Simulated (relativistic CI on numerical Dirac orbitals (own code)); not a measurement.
Radial Dirac CI calculation of Tl XXVII.

Command:

```sh
python run_levels.py task.json out
```

Input:

```
atom Tl  Z=81  charge=26  electrons=55
nucleus A=205  rms_radius_fm=5.4759
hamiltonian dirac-coulomb  breit=on  qed=on  c_scale=1
orbitals kli  potential=per-configuration
slater_scale 1
correlation none
mixing on
grid step=0.0125 r_max=5.5
scf mixing=0.4 start=green max_iterations=20 tolerance=2e-08 node_fill=0.05
configurations
  [Kr] 4d10 4f9
  [Ar] 3d10 4s 4p6 4d10 4f10
  [Ar] 3d10 4p6 4d10 4f11
end
```

Output:

```
SCF 1: [Kr] 4d10 4f9
 iter      energy (Ha)   residual   last orbital (Ha)
    1    -19652.796454   7.53e+00    -70.40365
    2    -19897.031368   3.76e+00    -48.56367
    3    -19968.863394   4.38e-01    -31.93861
    4    -19970.343601   2.67e-01    -33.28436
    5    -19970.632606   3.07e-02    -32.15117
    6    -19970.635917   1.23e-03    -32.03434
    7    -19970.636144   5.08e-04    -32.02428
    8    -19970.636212   3.32e-05    -32.02647
    9    -19970.636218   9.43e-06    -32.02659
   10    -19970.636217   1.21e-07    -32.02654
   11    -19970.636217   1.15e-08    -32.02654
SCF 2: [Ar] 3d10 4s 4p6 4d10 4f10
 iter      energy (Ha)   residual   last orbital (Ha)
    1    -19619.793128   7.56e+00    -70.40365
    2    -19869.203548   3.75e+00    -48.48427
    3    -19941.329338   4.50e-01    -31.95830
    4    -19942.937916   2.77e-01    -33.35381
    5    -19943.252931   3.33e-02    -32.19128
    6    -19943.256722   1.85e-03    -32.06126
    7    -19943.257081   7.31e-04    -32.05312
    8    -19943.257186   4.26e-05    -32.05617
    9    -19943.257194   9.06e-06    -32.05632
   10    -19943.257193   1.24e-07    -32.05628
   11    -19943.257193   1.53e-08    -32.05628
SCF 3: [Ar] 3d10 4p6 4d10 4f11
 iter      energy (Ha)   residual   last orbital (Ha)
    1    -19586.608133   7.59e+00    -70.40365
    2    -19841.309288   3.75e+00    -48.40524
    3    -19913.686596   4.62e-01    -31.98050
    4    -19915.431654   2.87e-01    -33.42315
    5    -19915.773554   3.59e-02    -32.23161
    6    -19915.777873   2.27e-03    -32.09017
    7    -19915.778314   9.19e-04    -32.08224
    8    -19915.778456   5.51e-05    -32.08612
    9    -19915.778467   8.95e-06    -32.08631
   10    -19915.778465   1.77e-07    -32.08627
   11    -19915.778465   1.62e-08    -32.08627
orbital energies (Ha): 3d5/2 -115.9629  4p1/2 -53.8124  4p3/2 -49.4232  4d3/2 -42.2733  4d5/2 -41.4141  4s -58.1859  4f5/2 -32.2427  4f7/2 -32.0265
configuration averages (Ha): Dirac-Coulomb, Breit, QED
  4s2 4f9                     -19970.636217   23.533047   16.255222
  4s 4f10                     -19943.257193   23.470600   16.195680
  4f11                        -19915.778465   23.409168   16.136087
levels: no., configuration, term, J, E (cm-1), weight
   1 4s2 4f9                6H*  15/2             0.0  0.70
   2 4s2 4f9                4F*  9/2          26767.5  0.41
   3 4s2 4f9                6F*  11/2         27132.5  0.40
   4 4s2 4f9                6H*  13/2         28314.2  0.83
   5 4s2 4f9                6H*  11/2         42443.0  0.41
   6 4s2 4f9                4D*  3/2          47750.6  0.32
   7 4s2 4f9                6H*  9/2          47814.8  0.49
   8 4s2 4f9                6F*  7/2          50573.1  0.55
   9 4s2 4f9                2K*  15/2         53810.0  0.26
  10 4s2 4f9                6H*  7/2          53915.3  0.48
  11 4s2 4f9                6H*  5/2          57728.5  0.31
  12 4s2 4f9                6F*  5/2          61566.1  0.45
  13 4s2 4f9                6F*  1/2          63345.8  0.53
  14 4s2 4f9                4K*  17/2         69346.1  0.47
lowest total energy -19931.675252 Ha
end: converged
```

Against the reference input this run has: iteration limit 20. The reference run ends at -19931.675252 Ha with Breit and QED terms. The change (iteration limit 20) leaves the energy and the levels as they were.
